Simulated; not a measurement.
Species: C3H4NSSi, net charge 0, doublet state. It need not be the lowest isomer of its formula. SMILES: [SiH3]c1nc[c]s1
Geometry: optimised at B3LYP-D3(BJ)/def2-TZVP.

Quantity: atomisation energy (electronic, to ground-state atoms), in eV. Correlated levels leave the core frozen unless marked. Open shells are spin-unrestricted. No spin-orbit coupling. Non-relativistic unless marked X2C. The coupled-cluster limit lacks core correlation, which all-electron functionals hold. Basis-set limits of correlation are two-point, X^-3; Hartree-Fock from the larger set.

```
level                                        program  atomisation energy (eV)  minus last row
------------------------------------  --------------  -----------------------  --------------
r2SCANh-D4/def2-TZVPD                unnamed + dftd4                    40.23            0.23
LC-wPBE-D3(BJ)/def2-TZVPD            unnamed + dftd3                    40.34            0.34
wB97M-V/def2-TZVPD                           unnamed                    40.23            0.23
MP2/STO-3G                                   unnamed                    38.56           -1.44
SCS-MP2/cc-pV(Q+d)Z                          unnamed                    39.48           -0.52
X2C-CCSD(T)/cc-pVTZ-DK                       unnamed                    38.35           -1.65
CCSD(T)/CBS(cc-pV(T+d)Z,cc-pV(Q+d)Z)         unnamed                    40.00            0.00
```

The UHF reference is spin-contaminated (<S^2> 0.42 over the pure value in the largest basis).
